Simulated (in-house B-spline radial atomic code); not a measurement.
Ionisation energies with and without relativity, with size and susceptibility from the Dirac run. Dirac energy differences include first-order Breit, QED and recoil terms. NIST's values go from ground level to ground level; the uncertainty of those that are theory runs from under 0.1 % in few-electron ions to several per cent in heavy many-electron ones. Computed with a radial B-spline atomic code at the basis-set limit: non-relativistic Hartree-Fock and Dirac-Hartree-Fock, averages of the configuration (point nuclei without relativity, finite nuclei with it).

```tsv
ion	configuration	configuration after	ionisation non-relativistic (eV)	ionisation Dirac Breit and QED (eV)	tabulated value (eV)	radius at density 0.001 (bohr)	diamagnetic susceptibility (10⁻⁶ cm³/mol)
Mn+	[Ar] 3d5 4s1	[Ar] 3d5	14.254	14.391	15.63999	3.982	-20.989
Tc+	[Kr] 4d5 5s1	[Kr] 4d5	13.076	13.508	15.26	4.252	-34.398
Re+	[Xe] 4f14 5d5 6s1	[Xe] 4f14 5d5	12.941	14.636	16.6	4.262	-42.484
Bh+	[Rn] 5f14 6d4 7s2	[Rn] 5f14 6d4 7s1	12.592	16.694	17.5	4.424	-57.591
```

Time and hardware: 16 timed runs behind this needed 0.07 to 2.7 s of wall time each (median 0.75 s), on one thread (processor not recorded).
